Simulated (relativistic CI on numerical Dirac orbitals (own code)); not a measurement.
**Line list: Electric-dipole lines, Cn39+**

Calculated at this level of theory: Dirac-Coulomb-Breit CI, orbitals from a KLI potential per configuration, a model potential for QED, unscaled Slater integrals (own radial code, finite nucleus).

Configuration list (outside the closed core [Kr] 4d10 4f14): 5s²5p⁶5d⁵, 5s²5p⁶5d⁴5f, 5s²5p⁵5d⁶, 5s²5p⁶5d³5f6s, 5s²5p⁶5d⁴6p, 5s²5p⁶5d³6s6p, 5s²5p⁶5d³6s², 5s²5p⁶5d²5f6s², 5s²5p⁶5d²6s²6p, 5p⁶5d⁷, 5p⁵5d⁸. Double excitations out of closed p, d and f shells are left out; levels of such configurations are missing from the list, as are those of other unlisted configurations, and high levels can miss mixing partners.

```tsv
λ vac (Å)	Lower	Upper	A (s⁻¹)	gf	Branching (%)
44.757	5s²5p⁶5d⁵ ²D5/2 [1]	5s²5p⁶5d⁴5f ²D°5/2 [137]	7.47e+11	1.35e+00	82.9
44.927	5s²5p⁶5d⁵ ²D5/2 [1]	5s²5p⁶5d⁴5f ²F°5/2 [134]	8.23e+12	1.49e+01	99.8
45.018	5s²5p⁶5d⁵ ²D5/2 [1]	5s²5p⁶5d⁴5f ²F°7/2 [133]	8.13e+12	1.98e+01	99.8
45.035	5s²5p⁶5d⁵ ²D5/2 [1]	5s²5p⁶5d⁴5f ⁴F°3/2 [132]	4.66e+12	5.67e+00	95.1
45.180	5s²5p⁶5d⁵ ²D5/2 [1]	5s²5p⁶5d⁴5f ⁴F°3/2 [130]	3.11e+12	3.81e+00	89.0
48.499	5s²5p⁶5d⁵ ⁶S5/2 [2]	5s²5p⁶5d⁴5f ²F°7/2 [195]	6.97e+11	1.97e+00	51.4
49.291	5s²5p⁶5d⁵ ⁴G7/2 [3]	5s²5p⁶5d⁴5f ²F°7/2 [195]	3.92e+11	1.14e+00	28.9
49.480	5s²5p⁶5d⁵ ²H11/2 [5]	5s²5p⁶5d⁴5f ⁴F°9/2 [194]	8.21e+11	3.01e+00	65.3
49.820	5s²5p⁶5d⁵ ²G9/2 [6]	5s²5p⁶5d⁴5f ⁴F°9/2 [194]	3.02e+11	1.12e+00	24.0
50.334	5s²5p⁶5d⁵ ²F7/2 [8]	5s²5p⁶5d⁴5f ²D°5/2 [196]	4.16e+11	9.49e-01	49.5
53.641	5s²5p⁶5d⁵ ⁶S5/2 [2]	5s²5p⁶5d⁴5f ²F°7/2 [121]	1.83e+11	6.32e-01	23.2
53.968	5s²5p⁶5d⁵ ⁶S5/2 [2]	5s²5p⁶5d⁴5f ⁴D°7/2 [118]	1.97e+11	6.88e-01	19.9
54.017	5s²5p⁶5d⁵ ⁴G7/2 [3]	5s²5p⁶5d⁴5f ²H°9/2 [125]	2.42e+11	1.06e+00	32.2
54.431	5s²5p⁶5d⁵ ²H11/2 [5]	5s²5p⁶5d⁴5f ²H°11/2 [124]	1.90e+11	1.01e+00	29.2
54.617	5s²5p⁶5d⁵ ⁶S5/2 [2]	5s²5p⁵5d⁶ ²F°7/2 [111]	2.76e+11	9.89e-01	39.9
54.638	5s²5p⁶5d⁵ ²G9/2 [6]	5s²5p⁶5d⁴5f ²H°9/2 [125]	2.43e+11	1.09e+00	32.3
54.842	5s²5p⁶5d⁵ ²G9/2 [6]	5s²5p⁶5d⁴5f ²H°11/2 [124]	4.61e+11	2.49e+00	70.7
54.859	5s²5p⁶5d⁵ ⁴D3/2 [4]	5s²5p⁵5d⁶ ²F°5/2 [119]	2.39e+11	6.48e-01	34.4
54.909	5s²5p⁶5d⁵ ²H11/2 [5]	5s²5p⁶5d⁴5f ²G°9/2 [120]	2.89e+11	1.31e+00	41.0
54.944	5s²5p⁶5d⁵ ²D5/2 [7]	5s²5p⁶5d⁴5f ⁴D°5/2 [126]	2.97e+11	8.06e-01	31.0
54.951	5s²5p⁶5d⁵ ⁴G7/2 [3]	5s²5p⁶5d⁴5f ⁴D°7/2 [118]	2.98e+11	1.08e+00	30.1
55.146	5s²5p⁶5d⁵ ²S1/2 [9]	5s²5p⁶5d⁴5f ²D°3/2 [128]	6.42e+11	1.17e+00	72.9
55.154	5s²5p⁶5d⁵ ²F7/2 [8]	5s²5p⁶5d⁴5f ²G°7/2 [127]	5.49e+11	2.00e+00	75.0
55.289	5s²5p⁶5d⁵ ²F7/2 [8]	5s²5p⁶5d⁴5f ⁴D°5/2 [126]	5.66e+11	1.56e+00	59.2
55.297	5s²5p⁶5d⁵ ²F7/2 [8]	5s²5p⁶5d⁴5f ²H°9/2 [125]	2.39e+11	1.10e+00	31.9
55.386	5s²5p⁶5d⁵ ⁴G7/2 [3]	5s²5p⁶5d⁴5f ²D°5/2 [114]	2.25e+11	6.20e-01	35.4
55.438	5s²5p⁶5d⁵ ²H11/2 [5]	5s²5p⁶5d⁴5f ²I°13/2 [116]	5.19e+11	3.35e+00	99.8
55.456	5s²5p⁶5d⁵ ⁴G7/2 [3]	5s²5p⁶5d⁴5f ⁴G°9/2 [113]	2.42e+11	1.12e+00	38.8
55.480	5s²5p⁶5d⁵ ²D5/2 [7]	5s²5p⁶5d⁴5f ²P°3/2 [122]	5.20e+11	9.60e-01	58.9
55.527	5s²5p⁶5d⁵ ⁶S5/2 [2]	5s²5p⁵5d⁶ ⁴F°7/2 [102]	1.54e+11	5.68e-01	30.6
55.569	5s²5p⁶5d⁵ ²D5/2 [7]	5s²5p⁶5d⁴5f ²F°7/2 [121]	3.40e+11	1.26e+00	43.0
55.593	5s²5p⁶5d⁵ ²G9/2 [6]	5s²5p⁶5d⁴5f ⁴D°7/2 [118]	4.25e+11	1.58e+00	43.0
55.680	5s²5p⁶5d⁵ ²H11/2 [5]	5s²5p⁶5d⁴5f ⁴G°9/2 [113]	2.53e+11	1.18e+00	40.6
55.739	5s²5p⁶5d⁵ ⁴G7/2 [3]	5s²5p⁵5d⁶ ⁴F°5/2 [109]	2.10e+11	5.88e-01	33.6
55.759	5s²5p⁶5d⁵ ²D3/2 [10]	5s²5p⁶5d⁴5f ⁴G°5/2 [129]	4.34e+11	1.21e+00	80.3
55.858	5s²5p⁶5d⁵ ²H11/2 [5]	5s²5p⁶5d⁴5f ⁴H°11/2 [110]	3.72e+11	2.09e+00	80.4
55.936	5s²5p⁶5d⁵ ²D5/2 [1]	5s²5p⁶5d⁴5f ⁴G°7/2 [48]	4.35e+11	1.63e+00	99.1
56.004	5s²5p⁶5d⁵ ²F7/2 [8]	5s²5p⁶5d⁴5f ²G°9/2 [120]	1.87e+11	8.81e-01	26.5
56.058	5s²5p⁶5d⁵ ⁶S5/2 [2]	5s²5p⁵5d⁶ ⁴P°5/2 [98]	2.13e+11	6.03e-01	54.6
56.236	5s²5p⁶5d⁵ ²H11/2 [5]	5s²5p⁵5d⁶ ²G°9/2 [107]	2.12e+11	1.01e+00	52.3
56.282	5s²5p⁶5d⁵ ²G9/2 [6]	5s²5p⁵5d⁶ ²F°7/2 [111]	3.06e+11	1.16e+00	44.2
56.505	5s²5p⁶5d⁵ ⁶S5/2 [2]	5s²5p⁵5d⁶ ⁶P°3/2 [93]	3.87e+11	7.41e-01	77.9
56.568	5s²5p⁶5d⁵ ⁴G7/2 [3]	5s²5p⁵5d⁶ ⁴F°7/2 [102]	2.40e+11	9.23e-01	47.9
57.126	5s²5p⁶5d⁵ ²D5/2 [1]	5s²5p⁵5d⁶ ²D°5/2 [47]	4.96e+11	1.45e+00	95.6
57.163	5s²5p⁶5d⁵ ²D5/2 [1]	5s²5p⁵5d⁶ ²P°3/2 [46]	3.42e+11	6.71e-01	94.0
```

Terms are leading LS components. Brackets give the number of a level in order of energy, since labels repeat. The list gives strong lines, with weight on those to low levels, without lines whose two gauges differ by over a factor of 2.5, among the lowest 200 of 1569 levels, so that lines to higher ones, which can be the strongest, are missing. Levels whose partners in the same complex of configurations lie outside the list can be far off, and so can their lines. Rates are taken at the computed energies, electric ones in the length gauge.

At this charge energies of transitions that change n are usually good to better than 1 %, and those within a shell (Δn = 0) to a few per cent. Terms inside the open d or f shell come out 10 to 20 % too wide with unscaled integrals.

LS names give the leading component of a level, which can be under half, so a name can repeat, a term be missing and a line seem to break the LS rules.

Run time: the run behind this took 1.3 s (wall time) on one thread of Arm Neoverse V2. The host was shared with other jobs.
